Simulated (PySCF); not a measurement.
Radial density of Lr(89+) (lawrencium, charge +89)

BLYP, [Ne] 3s2 3p2, high-spin 3P determinant. Computed with PySCF 2.14 in an uncontracted even-tempered set (16 s from 36 bohr⁻², ratio 2.5; 13 p from 46 bohr⁻², ratio 2.5; 4 d from 170 bohr⁻², ratio 2.7; 4 f from 260 bohr⁻², ratio 2.7), with the spin-free X2C one-electron Hamiltonian (Gaussian nucleus).

| r (bohr) | 4πr²ρ (e/bohr) | 4πr²(ρα − ρβ) |
| --- | --- | --- |
| 0.0142 | 122.1 | 5.0025 |
| 0.0239 | 154.1 | 8.5220 |
| 0.0401 | 172.1 | 3.5897 |
| 0.0675 | 71.99 | 3.3167 |
| 0.113 | 46.48 | 20.4235 |
| 0.191 | 8.001 | 4.4493 |
| 0.321 | 0.06506 | 0.0388 |

Densities and radii are taken from the X2C orbitals without a picture-change correction, which distorts them close to the nucleus.

Spin-orbit coupling is strong in this species (close to jj coupling), so the high-spin LS determinant is a model state, not a physical level.
